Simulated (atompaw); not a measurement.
Si (Z = 14) PAW (atompaw): all-electron and pseudo phase curves

```
Element                 : Si
Generator               : atompaw 4.2.0.5
Type                    : PAW
Functional              : PBE
Relativity              : scalar-relativistic
Frozen core             : [Ne]
Valence charge          : 4
Reference configuration : 3s2 3p2
Partial waves           : 3s (bound): rc 1.80 bohr; 3s channel at 0.2 Ry: rc 1.30 bohr; 3p (bound): rc 1.80 bohr; 3p channel at 3.2 Ry: rc 1.80 bohr
Local potential         : troulliermartins scheme with l = 2 at 1 Ry, radius 1.50 bohr
Core correction         : smooth core density matched at 1.50 bohr
Augmentation charge     : sinc compensation charge, radius 1.60 bohr; PAW radius 1.80 bohr; waves and projectors: custom polynom2 7 10 vanderbiltortho
```

The phase is arctan(r·u′/u) with u = r·R(r), unwrapped; energies in Ry, scanned from -3 to 5 Ry. A pole is an energy at which the radial function vanishes at the test radius. The pseudo phase is shifted by a multiple of π to meet the all-electron one at the reference energy, and phase errors are pseudo minus all-electron; the curves can meet again beyond the range given. Levels narrower than the energy grid can be missing from the lists of poles.

Question: For each channel, where are the poles, and over which energies does the pseudopotential scatter like the atom?

Answer:

```json
{"channel": "s", "radius (bohr)": "1.81", "reference energy (Ry)": "-0.79", "poles, all-electron": "3.37", "poles, pseudo": "3.32", "unbroken range about the reference energy with phases within 0.05 rad": "the whole range", "phase error 1 Ry above the reference energy (rad)": "+0.000"}
{"channel": "p", "radius (bohr)": "1.81", "reference energy (Ry)": "-0.30", "poles, all-electron": "4.30", "poles, pseudo": "4.17, 4.71", "unbroken range about the reference energy with phases within 0.05 rad": "below 4.4", "phase error 1 Ry above the reference energy (rad)": "-0.002"}
```

Phases in the p channel:

```csv
E (Ry),all-electron,pseudo
-3.00,1.200,1.197
-2.52,1.157,1.154
-2.04,1.098,1.096
-1.56,1.014,1.012
-1.08,0.884,0.883
-0.60,0.667,0.667
-0.12,0.283,0.283
0.36,-0.281,-0.282
0.84,-0.779,-0.781
1.32,-1.077,-1.079
1.80,-1.250,-1.251
2.28,-1.357,-1.358
2.76,-1.431,-1.431
3.24,-1.486,-1.486
3.72,-1.529,-1.530
4.20,-1.564,-1.574
4.68,-1.595,-4.708
```

The atompaw run behind this needed 1.4 s (wall time) on one thread (processor not recorded).
